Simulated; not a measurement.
Bonds to the group Y in Y-Bi(OH)2. Isolated molecules, 0 K electronic values unless said otherwise. Each species was relaxed from one start; no search for lower structures was made at this level. In the def2 sets, heavy atoms carry core potentials. Strings in code marks are SMILES.

Computed with CAM-B3LYP-D3(BJ)/def2-TZVP // PBE0-D3(BJ)/def2-SVP.

```tsv
species	LUMO (eV)	HOMO (eV)
group removed as a radical	–	–
Y = methyl	0.15	___
Y = isopropyl	0.02	-8.19
Y = n-butyl	0.13	-8.47
Y = tert-butyl	___	___
Y = vinyl (`C=[CH][Bi]([OH])[OH]`)	-0.29	___
Y = allyl (`C=C[CH2][Bi]([OH])[OH]`)	-0.07	-7.95
Y = phenyl (`[OH][Bi]([OH])[c]1ccccc1`)	-0.23	-8.84
Y = trifluoromethyl (`[OH][Bi]([OH])[C](F)(F)F` (H–O–Bi–O torsion 59°, O–Bi–O–H torsion -57°))	-0.68	-9.66
Y = 2,2,2-trifluoroethyl (`FC(F)(F)[CH2][Bi]([OH])[OH]`)	-0.34	-9.17
Y = cyclopentyl (`C1CCC[CH]1[Bi]([OH])[OH]`)	0.05	-8.36
Y = but-3-enyl (`[OH][Bi]([OH])[CH2]CC=C`)	___	-8.42
```

Problem. Complete the blanks.

Solution. 
- Y = methyl, HOMO (eV): -8.97
- Y = tert-butyl, LUMO (eV): 0.00
- Y = tert-butyl, HOMO (eV): -7.82
- Y = vinyl (`C=[CH][Bi]([OH])[OH]`), HOMO (eV): -8.78
- Y = but-3-enyl (`[OH][Bi]([OH])[CH2]CC=C`), LUMO (eV): 0.02
